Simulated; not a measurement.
Species: neutral copper. Configuration: [Ar] 3d10 4s1 (the NIST ground configuration). Method: non-relativistic Kohn-Sham, BLYP, spin-polarised, spherical densities, point nucleus; open shells are filled with parallel spins first; computed with a radial shooting solver on a logarithmic mesh with Libxc functionals.

Unscreened Slater integrals over Kohn-Sham orbitals (eV). They are taken over the spin-up orbitals.

F0(4s,4s): 8.3681
F0(4s,3d): 10.767
G2(4s,3d): 1.3177
F0(4s,3p): 11.073
G1(4s,3p): 0.47668
F0(4s,3s): 11.098
G0(4s,3s): 0.34222
F0(3d,3d): 25.013
F2(3d,3d): 10.991
F4(3d,3d): 6.7393
F0(3d,3p): 28.299
F2(3d,3p): 12.904
G1(3d,3p): 15.921
G3(3d,3p): 9.5611
F0(3d,3s): 28.785
G2(3d,3s): 11.928
F0(3p,3p): 32.661
F2(3p,3p): 16.255
F0(3p,3s): 33.279
G1(3p,3s): 21.976
F0(3s,3s): 33.953

Cost: the run behind this took 0.18 s (wall time) on one thread (processor not recorded).
